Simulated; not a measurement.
An input meant for SnHMe2F (C2H7FSn) (charge 0, singlet).

```yaml
crystal:
  periodic: [false, false, false]
  atoms:
    - {symbol: Sn, position_ang: [-0.605069, -1.021836, 1.185878]}
    - {symbol: H, position_ang: [-0.822734, -1.388137, 4.940772]}
    - {symbol: C, position_ang: [3.776217, -1.362673, -0.498267]}
    - {symbol: H, position_ang: [5.139727, 0.446699, 0.351066]}
    - {symbol: H, position_ang: [3.725363, -1.245805, -2.912496]}
    - {symbol: H, position_ang: [4.754725, -3.468807, 0.171853]}
    - {symbol: C, position_ang: [-3.014527, 2.651226, -0.502582]}
    - {symbol: H, position_ang: [-5.311426, 2.545795, 0.242503]}
    - {symbol: H, position_ang: [-2.963236, 2.606329, -2.919281]}
    - {symbol: H, position_ang: [-2.028399, 4.721579, 0.269202]}
    - {symbol: F, position_ang: [-2.650661, -4.484327, -0.328625]}
basis:
  gaussian: {orbitals: def2-SVP}
hamiltonian: {xc: {name: revPBE0}}
```

```sh
$ dft run in.yaml --threads 4 --pin off --events-out ev --progress --plain --max-ram 3916MiB
```

Output, abridged:

```
Functional definition: revPBE0
1117 factors; integrals over basis functions are off by at most 4.0e-4 eV
mean field evaluation 1: about -10668.4750 eV, gradient 5.5e1 eV
mean field evaluation 2: about -10290.7323 eV, gradient 1.8e2 eV
mean field evaluation 4: about -10547.0002 eV, gradient 8.4e1 eV
mean field evaluation 8: about -10688.8668 eV, gradient 4.8e0 eV
mean field evaluation 16: about -10689.4338 eV, gradient 7.6e-2 eV
mean field evaluation 32: about -10678.5778 eV, gradient 2.8e1 eV
mean field evaluation 64: about -10689.0345 eV, gradient 1.0e1 eV
mean field evaluation 96: about -10689.3034 eV, gradient 3.7e-1 eV
mean field -10689.43579420 eV, -392.8295198772 hartree, gradient 9.0e-6 eV, S^2 0.000000; 8 other end points of the search recorded, 0 dependent functions left out
reference -10689.43587468 eV, -392.8295228345 hartree; 25, 25 occupied and 78, 78 virtual orbitals, 1117 factors
Total energy: -10689.43587468 eV, -392.8295228345 hartree
```

What is wrong with this run?

The geometry is stretched to more than twice its size. The calculation finished and met its thresholds. The result belongs to that input, not to the species as meant.

Time and hardware: the run behind this (11 atoms in its input) took 7 s of wall time on 4 threads of Arm Neoverse V1. The host was shared with other jobs. The program was a development build.
